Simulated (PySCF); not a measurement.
Isomers of [C4H6FN2O2]+ (charge +1), one GFN2-xTB conformer each. Single-point energies are computed at PBE0/pcSseg-1 (PySCF, gas phase, no added dispersion term), electronic only.

| SMILES | GFN2-xTB relative energy (kJ/mol) |
| --- | --- |
| COC[n+]1ncoc1F | 0.0 |
| COC[n+]1cnoc1F | 81.6 |

Conformers: `[CH3:1][O:2][CH2:3][n+:4]1[n:5][cH:6][o:7][c:8]1[F:9]` (charge +1) with C1–O2–C3–N4 -88°, O2–C3–N4–N5 159°; `[CH3:1][O:2][CH2:3][n+:4]1[cH:5][n:6][o:7][c:8]1[F:9]` (charge +1) with C1–O2–C3–N4 180°, O2–C3–N4–C5 0°.

What does PBE0/pcSseg-1 give for the same structures?

```tsv
SMILES	PBE0/pcSseg-1 E (Eh)	PBE0/pcSseg-1 (kJ/mol)	GFN2-xTB (kJ/mol)	point group
COC[n+]1ncoc1F	-514.88675	0.0	0.0	C1
COC[n+]1cnoc1F	-514.86142	66.5	81.6	Cs
```

Both levels put the same isomer lowest. As drawn, the lower has an N–N linkage, which the higher lacks; the higher has an N–O linkage, which the lower lacks.

Which frontier levels and rotational constants go with these structures?

```csv
SMILES,"HOMO (eV, PBE0/pcSseg-1)",LUMO (eV),"A, B, C (MHz)"
COC[n+]1ncoc1F,-13.12,-6.54,"3178, 1301, 1034"
COC[n+]1cnoc1F,-12.75,-6.81,"3519, 1068, 827.8"
```

Of two timed runs behind this (PBE0/pcSseg-1 NMR shielding; inputs of 15 atoms), the shorter needed 38 s of wall time and the longer 46 s, on one thread of Intel Xeon Platinum 8259CL. The hosts were shared with other jobs, which can slow a run.
